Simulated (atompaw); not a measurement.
## What the settings do to the PAW (atompaw) potential of uranium

Base potential:

atompaw 4.2.0.5 input, output lines left out:

```
U 92
GGA-PBE scalarrelativistic loggrid 2001 logderivrange -11 5 401
7 7 6 5 0 0
7 0 0
7 1 0
6 2 0
5 3 3
0 0 0
c
c
c
c
c
v
v
c
c
c
c
v
v
c
c
v
v
c
v
3
2.55 2.50 2.10 2.05
n
n
n
y
-1.45
n
modrrkj vanderbiltortho gaussian
4 -0.5 troulliermartins
2.15
2.50
2.55
2.55
1.30
1.65
1.70
1.70
```

All-electron outer shells of the reference configuration (PBE, scalar-relativistic, ld1.x):

```
shell  level (eV)  outermost node (bohr)  outermost maximum (bohr)
   5s     -332.91                   0.37                      0.63
   5p     -229.84                   0.41                      0.71
   5d     -121.62                   0.43                      0.80
   6s      -70.48                   0.78                      1.35
   6p      -45.51                   0.89                      1.61
   5f      -25.72                   0.44                      1.05
   6d      -22.26                   1.07                      2.21
   7s      -21.84                   1.72                      3.05
   7p      -15.94                   2.10                      3.77
```

Cutoffs, loose and tight: the cutoffs (Ry, on a coarse ladder) from which the occupation-weighted sum of valence levels, in a spherical-Bessel basis at the reference potential, stays within 10 and 1 mRy of its value at 400 Ry. They see the waves, projectors and local potential, not the compensation charge or the core. A dash means not determined.

A true bound ghost makes a file unfit for plane-wave use even where its test errors are small: the radial tests pick states by their node count and pass the ghost by.

| change | outcome | cutoff, loose | cutoff, tight | bound ghosts |
| --- | --- | --- | --- | --- |
| base | generated | 90 Ry | 160 Ry | p |
| all radii scaled by about 0.74 (s 1.60, p 1.90, d 0.96, f 1.26 bohr); local potential troulliermartins scheme with l = 4 at -0.5 Ry, radius 1.56 bohr; augmentation gaussian compensation charge, radius 1.86 bohr; PAW radius 1.90 bohr; waves and projectors: modrrkj vanderbiltortho; core correction smooth core density matched at 1.52 bohr | failed: atompaw: The overlap operator has at least one negative eigenvalue! | – | – | – |
| all radii scaled by about 0.83 (s 1.78, p 2.12, d 1.08, f 1.40 bohr); local potential troulliermartins scheme with l = 4 at -0.5 Ry, radius 1.74 bohr; augmentation gaussian compensation charge, radius 2.08 bohr; PAW radius 2.12 bohr; waves and projectors: modrrkj vanderbiltortho; core correction smooth core density matched at 1.70 bohr | failed: atompaw: The overlap operator has at least one negative eigenvalue! | – | – | – |
| all radii scaled by about 0.92 (s 1.98, p 2.34, d 1.20, f 1.56 bohr); local potential troulliermartins scheme with l = 4 at -0.5 Ry, radius 1.94 bohr; augmentation gaussian compensation charge, radius 2.30 bohr; PAW radius 2.34 bohr; waves and projectors: modrrkj vanderbiltortho; core correction smooth core density matched at 1.88 bohr | failed: atompaw: The overlap operator has at least one negative eigenvalue! | – | – | – |

(1) What comes out with this change to the base: all radii scaled by about 1.30 (s 2.80, p 3.32, d 1.68, f 2.20 bohr); local potential troulliermartins scheme with l = 4 at -0.5 Ry, radius 2.72 bohr; augmentation gaussian compensation charge, radius 3.24 bohr; PAW radius 3.32 bohr; waves and projectors: modrrkj vanderbiltortho; core correction smooth core density matched at 2.66 bohr?

(2) What comes out with this change to the base: all radii scaled by about 1.22 (s 2.62, p 3.10, d 1.58, f 2.06 bohr); local potential troulliermartins scheme with l = 4 at -0.5 Ry, radius 2.56 bohr; augmentation gaussian compensation charge, radius 3.04 bohr; PAW radius 3.10 bohr; waves and projectors: modrrkj vanderbiltortho; core correction smooth core density matched at 2.48 bohr?

(3) What comes out with this change to the base: all radii scaled by about 1.09 (s 2.34, p 2.78, d 1.42, f 1.86 bohr); local potential troulliermartins scheme with l = 4 at -0.5 Ry, radius 2.30 bohr; augmentation gaussian compensation charge, radius 2.72 bohr; PAW radius 2.78 bohr; waves and projectors: modrrkj vanderbiltortho; core correction smooth core density matched at 2.24 bohr?

Results:

(1) outcome: generated; cutoff, loose: 55 Ry; cutoff, tight: 90 Ry; bound ghosts: p, s.

(2) outcome: generated; cutoff, loose: 60 Ry; cutoff, tight: 100 Ry; bound ghosts: p.

(3) outcome: generated; cutoff, loose: 80 Ry; cutoff, tight: 140 Ry; bound ghosts: p.

Reading the sweep of the scale of all radii (base = 1) (base included, trends over the rows without a ghost): Bound ghosts are found at 1, 1.09, 1.22, 1.3. Every judged row has one, so this setting neither creates nor removes them. The generation fails at 0.74, 0.83, 0.92.

Time and hardware: 7 timed runs behind this (3 unconverged or failed) lasted 10 to 11 s of wall time each (median 11 s), on one thread (processor not recorded).
